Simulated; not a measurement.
All numbers were calculated with an electronic-structure code.

Basis-set series for CH3FOSSi, SMILES `O[Si]1(F)CS1`. The species carries charge 0 and has multiplicity 1. Geometry: relaxed with PBE0-D4/def2-TZVP. It is one conformer, not always the lowest.

Z-matrix (Å, degrees):
```
Si
F 1 1.579
C 1 1.812 2 118.5
O 1 1.620 2 104.8 3 146.2
S 1 2.056 2 121.2 3 -69.2
H 3 1.086 1 120.9 2 -9.3
H 3 1.086 1 122.0 2 146.6
H 4 0.959 1 116.7 2 162.1
```

| functional | basis | functions | energy (Eh) | HOMO (eV) | LUMO (eV) |
| --- | --- | --- | --- | --- | --- |
| PBE0-D4 | def2-TZVPP | 219 | -902.43014 | -7.41 | -0.35 |
| PBE0-D4 | def2-QZVPP | 401 | -902.46449 | -7.44 | -0.57 |
| ωB97M-V | def2-TZVPP | 219 | -902.80703 | -9.59 | 1.52 |
| ωB97M-V | def2-QZVPP | 401 | -902.83935 | -9.63 | 1.01 |

(1) Give the rows for def2-SVP. (An estimate is asked.)

## Answers

(1) The calculation gave: 
| functional | basis | functions | energy (Eh) | HOMO (eV) | LUMO (eV) |
| --- | --- | --- | --- | --- | --- |
| PBE0-D4 | def2-SVP | 93 | -901.90873 | -7.31 | 0.04 |
| ωB97M-V | def2-SVP | 93 | -902.28124 | -9.46 | 2.04 |

Positive LUMOs are unbound and depend on the basis.

Wall times of runs on this molecule (8 atoms): PBE0-D4/def2-SVP single point, 1.4 s; PBE0-D4/def2-QZVPP single point, 11 s; wB97M-V/def2-TZVPP single point, 16 s; PBE0-D4/def2-TZVP vibrational analysis, 2.7 min. They ran on 2 threads of Arm Neoverse V2. The hosts were shared, and the program was a development build.
